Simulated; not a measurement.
Coupled-cluster diagnostics for Cu2O2⁻.

Geometry of the doublet (PBE0-D4/def2-SVPD):

```xyz
4

Cu   -0.527    0.063    0.326
Cu    1.552   -0.267   -1.098
O     1.216    0.558    0.418
O    -2.241   -0.354    0.354
```

Correlated methods freeze 20 core orbitals. The structure comes from a short search, and lower isomers may exist.

Geometry of the charge -1 quartet (PBE0-D4/def2-SVPD):

```xyz
4

Cu    0.2957    0.6032    0.0263
Cu   -0.9253   -1.8526    0.0185
O    -0.1326   -0.6605   -1.1288
O     0.7622    1.9099    1.0840
```

Problem. Estimate the CCSD(T) correlation energy, the shares of MP2 and (T), T1 and the reference's ⟨S²⟩ for: charge -1, doublet, own geometry in def2-SVPD; charge -1, quartet, own geometry in def2-SVPD; and the rough time on 4 threads of Intel Xeon on a shared host.

Solution. 
| state | basis | correlation (eV) | MP2 share (%) | (T) share (%) | T1 | ⟨S²⟩ (pure) | wall time | remarks |
| --- | --- | --- | --- | --- | --- | --- | --- | --- |
| charge -1, doublet, own geometry | def2-SVPD | -26.909 | 99.4 | 5.3 | 0.063 | 1.78 (0.75) | 38 s | flagged by the program, large T1, spin-contaminated |
| charge -1, quartet, own geometry | def2-SVPD | -26.842 | 99.4 | 5.3 | 0.064 | 3.80 (3.75) | 34 s | large T1 |
Customary marks for T1 are 0.02 (closed shells), 0.045 (open shells) and about 0.05 (3d metals). T1 exceeds 0.02 in 2 of 2 rows and 0.045 in 2; the higher it lies, the less the single-reference result can be trusted.
